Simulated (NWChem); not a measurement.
```tsv
	SMILES	formula	geometry optimised at
A	[c]1cc[nH]n1	C3H3N2, doublet	PBE-D3(BJ)/def2-SVP, spin-unrestricted
B	Cl[SiH][Si](Cl)(Cl)Cl	Si2HCl4, doublet	PBE0/def2-SVP, spin-unrestricted
C	C1COCC[N]1	C4H8NO, doublet	PBE0/def2-SVP, spin-unrestricted
D	CC([NH])=O	C2H4NO, doublet	PBE0/def2-SVP, spin-unrestricted
```

**Question.** Rank by dipole moment, lowest first, as NWChem gives it at PBE/def2-SVP. Flexible species stand in one conformer each, which need not be the lowest.

**Answer.** C (0.33 D), B (1.02 D), D (1.54 D), A (3.13 D)
